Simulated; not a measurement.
Reactions of C2H6FNSi (`CC(F)=N[SiH3]`).

Isolated molecules relaxed with PBE0-D4/def2-TZVP; ΔE leaves out vibrations. CCSD(T)/CBS adds triple-zeta CCSD(T) − MP2 to the extrapolated MP2 energy (def2 sets, frozen cores). This one scheme is used for every species. Double bonds are as drawn, so ΔE can hold a change between cis and trans. Functionals use def2-TZVPP. Triplets are unrestricted, without spin–orbit coupling. For Ga, Se outer-core shells are correlated without core-valence functions, which leaves a few kJ/mol of doubt a bond. Scalar relativity is left out up to krypton. Each species was taken in one conformer, which may not be the lowest.

| reaction | B2PLYP (kJ/mol) | HF/CBS(def2) (kJ/mol) | CCSD(T)/CBS(def2) (kJ/mol) |
| --- | --- | --- | --- |
| `C/C(F)=N/[SiH3]` + H–F → `FC(F)=N[SiH3]` + CH₄ | 21 | 11 | 35 |
| `C/C(F)=N/[SiH3]` + `CC[SeH]` → `CC([SiH3])[SeH]` + `CC(=N)F` | 66 | 76 | 55 |
| `C/C(F)=N/[SiH3]` + `OC(S)S` → `OC(S)S[SiH3]` + `CC(=N)F` | -3 | 2 | -10 |
| `C/C(F)=N/[SiH3]` + `CO[SiH](N)N` → `N[SiH](N)O[SiH3]` + `C/N=C(/C)F` | -91 | -96 | -94 |
| `C/C(F)=N/[SiH3]` + H₂ → `C/C=N\[SiH3]` + H–F | -21 | -28 | -32 |
| `C/C(F)=N/[SiH3]` → `F/C=N/[SiH3]` + `[CH2]` (triplet) | 457 | 320 | 466 |
| `C/C(F)=N/[SiH3]` → `C[Si@@H]1N[C@H]1F` | 93 | 124 | 83 |
| `C/C(F)=N/[SiH3]` + `[F][GaH2]` → `[F][GaH][SiH3]` + `CC(=N)F` | 34 | 44 | 28 |
| `C/C(F)=N/[SiH3]` + `C[SiH2]BO` → `C[SiH2]BO[SiH3]` + `CC(=N)F` | -28 | -42 | -30 |
| `C/C(F)=N/[SiH3]` + `CO[SiH](O)O` → `CO[SiH](O)O[SiH3]` + `CC(=N)F` | -51 | -68 | -54 |

Largest T1 diagnostic: 0.014, for `[F][GaH][SiH3]`.

Wall-clock times of runs on species here (2 to 14 atoms): PBE0-D4/def2-TZVPP single point (23 runs), 0.05 to 15 s each on 2 to 4 threads, plus one NVIDIA H100 GPU for 3 of the runs; PBE0-D4/def2-TZVP vibrational analysis (18 runs), 0.15 s to 2.9 min each on 2 to 4 threads. They ran on various AMD EPYC, Arm Neoverse and Intel Xeon processors (where recorded). Some hosts and some GPUs were shared with other jobs. The program was a development build.
